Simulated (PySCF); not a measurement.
# Substituent effects on heavy-element NMR

GIAO PBE0/pcSseg-1 with x2c-TZVPall-2c (s decontracted) on the heavy atoms, X2C, PBE0-D3(BJ)/def2-SVP geometries, gas phase, PySCF. M is the heaviest atom of each compound, L the lightest kind of atom bonded to it; the spin change is spin–orbit less spin-free X2C; one conformer each, equivalent atoms averaged; a dash stands where the basis or a missing run makes a value unusable.

Known, with spin–orbit coupling:
| compound | M | σ(M), ppm | δ(M), ppm (reference) | L | σ(L), ppm | spin change at L, ppm | size of Vzz(M), au |
| --- | --- | --- | --- | --- | --- | --- | --- |
| ZrCl4(en) | Zr | 1461 | 1010 (ZrCp2Cl2) | N | 203.9 | +0.6 | 0.50 |

Fill in the table for: cis-Zr(NH3)2Cl4; cis-Zr(H2O)2Cl4; cis-Zr(PH3)2Cl4.

## Answers


```
       compound   M  σ(M), ppm  δ(M), ppm (reference)  L  σ(L), ppm  spin change at L, ppm  size of Vzz(M), au
cis-Zr(NH3)2Cl4  Zr       1473         998 (ZrCp2Cl2)  N      224.6                   +1.3                0.33
cis-Zr(H2O)2Cl4  Zr       1439        1032 (ZrCp2Cl2)  O      272.8                   +2.4                0.39
cis-Zr(PH3)2Cl4  Zr       1459        1012 (ZrCp2Cl2)  P      526.1                  +19.5                0.76
```

Cost: 8 timed runs behind this (inputs of 11 to 17 atoms) took 2.1 to 16 min of wall time each (median 6.2 min), on one thread of various AMD EPYC and Arm Neoverse processors. The hosts were shared with other jobs.
